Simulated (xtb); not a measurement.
Here is a job for xtb, run at its default of no unpaired electrons (singlet).
```
$ xtb mol.xyz --gfn 2 --chrg 1 --opt vtight --json

# file mol.xyz
2

Te    -0.63428789    -0.63285019    -0.63161083
Cl     0.59639853     0.70741242     0.62172248
```

Q: Give the HOMO-LUMO gap at the level xtb with GFN2-xTB.

A: 0.00 eV. Two electrons share a degenerate pair of π* orbitals, about one in each. The ground state of such an ion is a triplet, which this run did not set.

Q: Give the total energy at the end of the optimisation at the level GFN2-xTB.

A: -7.095868 Ha
